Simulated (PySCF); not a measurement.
One ligand Y is varied and pulled off as a radical: Cd(NH2)1–Y. Gas-phase values, no solvent. One relaxed conformer stands for each flexible species; it need not be the lowest. Multiplicities are imposed; where one is given, others were not computed. Strings in code marks are SMILES.

The charge on the central atom (Mulliken) from two functionals at the same geometries (PBE-D3(BJ)/def2-SVP), both in PySCF: PBE-D3(BJ)/def2-TZVP and B3LYP-D3(BJ)/def2-TZVP. B3LYP has the VWN-RPA correlation part, as in Gaussian. 

```tsv
species	PBE-D3(BJ)/def2-TZVP (e)	B3LYP-D3(BJ)/def2-TZVP (e)
ligand removed as a radical ([Cd(NH2)])	0.26	0.28
Y = Cl ([Cd(NH2)(Cl)])	0.68	0.76
Y = F ([Cd(NH2)(F)])	0.78	0.88
Y = Br	0.65	0.72
Y = OH ([Cd(NH2)(OH)])	0.71	0.81
Y = NH2 ([Cd(NH2)2])	0.66	0.75
Y = CH3	0.61	0.69
Y = OCH3 ([Cd(NH2)(OCH3)])	0.70	0.80
Y = N(CH3)2	0.58	0.68
Y = SH ([Cd(NH2)(SH)])	0.61	0.68
```

Over these rows, drawn at random from the members with no instability flagged (it was tested for open shells, ions and some series alone), PBE minus B3LYP-D3(BJ): mean -0.08 e, from -0.10 e to -0.02 e.
